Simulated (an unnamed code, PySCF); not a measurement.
B(H)(F)2(HOMe) (CH5BF2O), SMILES CO.FBF (of its parts, which are bonded in the computed structure), neutral, multiplicity 1. Atoms are numbered in the order given.

```xyz
10

B      0.5935    -0.5878     0.4489
H      1.7502    -0.9168     0.2593
F      0.3801     0.3821     1.3842
F     -0.3602    -1.5505     0.4267
C     -1.0314     0.8370    -1.1140
O      0.2667     0.2457    -1.0130
H     -1.1663     1.6159    -0.3505
H     -1.7442     0.0246    -0.9362
H     -1.1698     1.2426    -2.1251
H      0.9605     0.9069    -1.1370
```

Coordinates come from a PBE0-D3(BJ)/def2-SVP optimisation. The structure was generated by enumeration; whether it is a known compound was not checked.

Two levels are set side by side: PBE-D3(BJ)/def2-SVP (unnamed code) and PBE0-D3(BJ)/def2-SVP (unnamed code). Each level has its own optimised geometry; the coordinates shown are those of the second. Frequencies come from the Hessian of PySCF at each geometry. Differences are taken from unrounded values.

| quantity | PBE0-D3(BJ) | PBE-D3(BJ) | PBE-D3(BJ) minus PBE0-D3(BJ) |
|---|---|---|---|
| mean bond length (Å) | 1.260 | 1.274 | 0.014 |
| bond B1–F3 (Å) | 1.364 | 1.373 | 0.009 |
| bond B1–F4 (Å) | 1.355 | 1.364 | 0.008 |
| bond B1–O6 (Å) | 1.714 | 1.760 | 0.046 |
| bond C5–O6 (Å) | 1.430 | 1.446 | 0.016 |
| bond B1–H2 (Å) | 1.217 | 1.226 | 0.009 |
| bond C5–H7 (Å) | 1.099 | 1.108 | 0.009 |
| bond C5–H8 (Å) | 1.095 | 1.104 | 0.009 |
| bond C5–H9 (Å) | 1.098 | 1.107 | 0.009 |
| bond O6–H10 (Å) | 0.966 | 0.978 | 0.011 |
| highest harmonic wavenumber (cm⁻¹) | 3851 | 3681 | -170 |
| mean harmonic wavenumber (cm⁻¹) | 1350 | 1300 | -49 |
| zero-point energy (kcal/mol) | 46.30 | 44.62 | -1.69 |

GGA bonds tend to be longer and softer than those of functionals with exact exchange. Differences between two approximate levels are no errors against the true value.
